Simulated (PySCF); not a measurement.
Work out the structure from these simulated measurements.

Formula: C5H10OSi.

- Polarisability: 99.6 au [wB97X-D/def2-SVPD]
- Valence photoelectron: vertical ionisation energy: 8.56 eV [ΔSCF wB97X-D/def2-SVPD]
- Dipole: 0.94 D [wB97X-D/def2-SVPD]
- UV, first state: lowest singlet excitation: 5.54 eV (224 nm, f = 0.691) [TDDFT wB97X-D/def2-SVPD]
- 1H NMR: chemical shifts (computed TMS as zero) by class: 6.27 (1 H), 5.90 (1 H), 5.86 (1 H), 5.36 (1 H), 5.35 (1 H), 4.70 (3 H), 4.46 (2 H) ppm [GIAO CAM-B3LYP/pcSseg-1]
- 13C NMR: chemical shifts (computed TMS as zero) by class: 146.9 (1 C), 142.9 (1 C), 135.8 (1 C), 127.9 (1 C), 66.1 (1 C) ppm [GIAO CAM-B3LYP/pcSseg-1]
- NMR, other nuclei: isotropic shieldings of nuclei other than C and H, by class: 323 (1 O), 378 (1 Si) ppm [GIAO CAM-B3LYP/pcSseg-1]
- Triplet: lowest triplet excitation (Tamm–Dancoff): 3.11 eV [TDA wB97X-D/def2-SVPD]
- Rotational structure: rotational constants A, B, C: 8.991, 0.689, 0.647 GHz [PBE0-D3(BJ)/def2-SVP]

Gas-phase values; electronic properties from PySCF, density fitting. Levels stand in brackets. Geometry: PBE0-D3(BJ)/def2-SVP, one conformer, isolated molecule. Each NMR value is the plain mean over a class of atoms that symmetry, rotation or inversion makes alike.

Q: What is the compound? Reason from the data.

A: Numbering: `[CH2:1]=[CH:2]/[CH:3]=[CH:4]\[CH2:5][O:6][SiH3:7]`. Its formula, C5H10OSi, gives 2 degrees of unsaturation: 0 rings and 2 π bonds in the structure found. 5 carbons fall into 5 classes; from least to most shielded: alkene CH carbon [C4] (146.9 ppm), alkene CH carbon [C2] (142.9 ppm), alkene CH carbon [C3] (135.8 ppm), terminal =CH2 carbon [C1] (127.9 ppm), sp3 carbon bound to oxygen [C5] (66.1 ppm). Hydrogen classes from least to most shielded: 1 H on an alkene CH carbon, C2 (6.27 ppm), 1 H on an alkene CH carbon, C3 (5.90 ppm), 1 H on an alkene CH carbon, C4 (5.86 ppm), 1 H on a terminal =CH2 carbon, C1 (5.36 ppm), 1 H on a terminal =CH2 carbon, C1 (5.35 ppm), 3 H on an oxygen-bound silicon, Si7 (4.70 ppm), 2 H on an sp3 carbon bound to oxygen, C5 (4.46 ppm). The other shieldings belong to: 323 ppm, silyl ether oxygen [O6]; 378 ppm, oxygen-bound silicon [Si7]. The first electron is taken from the HOMO, whose largest Löwdin shares are 0.24 on an alkene CH carbon, 0.22 on the terminal =CH2 carbon, 0.20 on an alkene CH carbon and 0.15 on an alkene CH carbon. By its constants the optimised geometry is an asymmetric top. Structure: `C(=C/C=C)/CO[SiH3]`. Computed isomers that give other values at the same levels: `C=C[C@@H]1CO[SiH2]C1` (13C chemical shifts (computed TMS as zero) by class: 153.0 (1 C), 126.1 (1 C), 75.3 (1 C), 49.2 (1 C), 18.5 (1 C) ppm); `C=C/C=C/CO[SiH3]` (13C chemical shifts (computed TMS as zero) by class: 148.4 (1 C), 145.5 (1 C), 141.0 (1 C), 127.5 (1 C), 70.3 (1 C) ppm); `[SiH3]OC[C@]12C[C@H]1C2` (13C chemical shifts (computed TMS as zero) by class: 71.1 (1 C), 34.3 (2 C), 11.8 (1 C), 2.1 (1 C) ppm). The assignments are read from this structure; whether some other isomer fits the data as well wasn't checked.

The values belong to the conformer `[CH2:1]=[CH:2]/[CH:3]=[CH:4]\[CH2:5][O:6][SiH3:7]`: C1–C2–C3–C4 -179°, C3–C4–C5–O6 -178°, C4–C5–O6–Si7 -175°.

Wall time of the runs with 17 atoms in the input: CAM-B3LYP/pcSseg-1 NMR shielding (4 runs), 22 to 52 s each; PBE0-D3(BJ)/def2-SVP geometry optimisation, 79 s; TDDFT wB97X-D/def2-SVPD, 98 s. They ran on one thread of Arm Neoverse N1 or Arm Neoverse V2. Each time covers all that its run computed. The hosts were shared, so the times are rough.
